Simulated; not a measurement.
Ra20+, 68 electrons, occupied as [Xe] 4f14. All-electron calculation, scalar-relativistic Kohn-Sham, BLYP, spin-polarised, spherical densities, finite nucleus; Fermi nuclear charge, rms radius 5.7211 fm. Program: a radial shooting solver on a logarithmic mesh with Libxc functionals.

Normalised radial functions P(r) = r R(r), r in bohr:

r             4f       5s       5p
0.001257  0.0000   0.1546   0.0068
0.001637  0.0000   0.1816   0.0104
0.002131  0.0000   0.2103   0.0159
0.002775  0.0000   0.2389   0.0243
0.003613  0.0000   0.2645   0.0367
0.004705  0.0000   0.2821   0.0552
0.006127  0.0000   0.2848   0.0820
0.007978  0.0001   0.2634   0.1199
0.01047   0.0003   0.2054   0.1727
0.01363   0.0009   0.1053   0.2378
0.01775   0.0022  -0.0385   0.3115
0.02312   0.0056  -0.2099   0.3798
0.0301    0.0137  -0.3657   0.4149
0.0392    0.0323  -0.4337   0.3752
0.05104   0.0727  -0.3331   0.2191
0.06646   0.1541  -0.0325  -0.0609
0.08654   0.3045   0.3690  -0.3872
0.1127    0.5513   0.6115  -0.5744
0.1467    0.8984   0.4100  -0.4100
0.1911    1.2919  -0.2313   0.1316
0.2488    1.6055  -0.8168   0.7060
0.324     1.6868  -0.6900   0.7582
0.4218    1.4647   0.2298   0.0649
0.5493    1.0237   1.2107  -0.9106
0.7153    0.5512   1.4551  -1.4007
0.9314    0.2124   0.9567  -1.1191
1.213     0.0526   0.3581  -0.5176
1.579     0.0073   0.0710  -0.1321
2.056     0.0005   0.0064  -0.0161

4f: eigenvalue -699.13 eV, 0 radial nodes, <r> = 0.380 bohr, 90 % of the charge inside 0.589 bohr. 5s: eigenvalue -642.57 eV, 4 radial nodes at r = 0.0167, 0.0680, 0.176, 0.399 bohr, <r> = 0.695 bohr, 90 % of the charge inside 0.973 bohr. 5p: eigenvalue -550.53 eV, 3 radial nodes at r = 0.0632, 0.181, 0.429 bohr, <r> = 0.761 bohr, 90 % of the charge inside 1.07 bohr.

The calculation behind this needed 0.26 s (wall time) on one thread (processor not recorded).
